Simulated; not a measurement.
Values are calculated unless marked as measured or tabulated.
The protactinium ion Pa4+, 87 electrons, occupied as [Rn] 5f1 (the NIST ground configuration).

Code: a radial shooting solver on a logarithmic mesh with Libxc functionals. Model: scalar-relativistic Kohn-Sham, Slater X-alpha with alpha = 1.036, spin-polarised, spherical densities, finite nucleus; open shells are filled with parallel spins first (spin-orbit coupling, left out, can overturn this in heavy ions); Fermi nuclear charge, rms radius 5.6995 fm.

Energy parts (hartree):
| part | energy |
|---|---|
| total | -27410.7840 |
| kinetic | 32050.2719 |
| electron-nucleus | -68913.6010 |
| Hartree | 10139.5495 |
| exchange | -687.0045 |

Orbitals (lengths in bohr, moments of r in powers of bohr; r(90%) holds 90 % of the orbital's charge):
\begin{tabular}{lrrrr}
orbital & occ. & eigenvalue (hartree) & r(90%) & <1/r> \\ \hline
1s up & 1 & -4168.057 & 0.0256 & 120.4 \\
1s down & 1 & -4168.057 & 0.0256 & 120.4 \\
2s up & 1 & -780.7996 & 0.0907 & 28.42 \\
2s down & 1 & -780.7995 & 0.0907 & 28.42 \\
2p up & 3 & -652.8615 & 0.0882 & 23.90 \\
2p down & 3 & -652.8615 & 0.0882 & 23.90 \\
3s up & 1 & -198.6442 & 0.220 & 10.51 \\
3s down & 1 & -198.6383 & 0.220 & 10.51 \\
3p up & 3 & -162.9282 & 0.230 & 9.230 \\
3p down & 3 & -162.9221 & 0.230 & 9.230 \\
3d up & 5 & -131.3348 & 0.216 & 8.579 \\
3d down & 5 & -131.3300 & 0.216 & 8.580 \\
4s up & 1 & -51.94185 & 0.463 & 4.592 \\
4s down & 1 & -51.93747 & 0.463 & 4.592 \\
4p up & 3 & -40.20495 & 0.502 & 4.058 \\
4p down & 3 & -40.20087 & 0.502 & 4.058 \\
4d up & 5 & -28.17734 & 0.533 & 3.673 \\
4d down & 5 & -28.17284 & 0.533 & 3.673 \\
4f up & 7 & -15.34389 & 0.552 & 3.335 \\
4f down & 7 & -15.33743 & 0.552 & 3.336 \\
5s up & 1 & -12.85219 & 0.951 & 2.073 \\
5s down & 1 & -12.82857 & 0.950 & 2.075 \\
5p up & 3 & -9.20341 & 1.07 & 1.796 \\
5p down & 3 & -9.17291 & 1.07 & 1.798 \\
5d up & 5 & -5.29058 & 1.28 & 1.497 \\
5d down & 5 & -5.25271 & 1.28 & 1.499 \\
5f up & 1 & -1.71690 & 1.97 & 1.015 \\
5f down & 0 & -1.67614 & 1.99 & 1.012 \\
6s up & 1 & -3.28151 & 2.02 & 0.9187 \\
6s down & 1 & -3.24166 & 2.03 & 0.9157 \\
6p up & 3 & -2.31795 & 2.40 & 0.7634 \\
6p down & 3 & -2.28628 & 2.41 & 0.7588 \\
\end{tabular}

The highest occupied level is 5f up at -46.719 eV. The electron density at the nucleus is 6.311e+06 e/bohr^3 (large components only).

Run time: the calculation behind this took 0.32 s on one thread (processor not recorded).
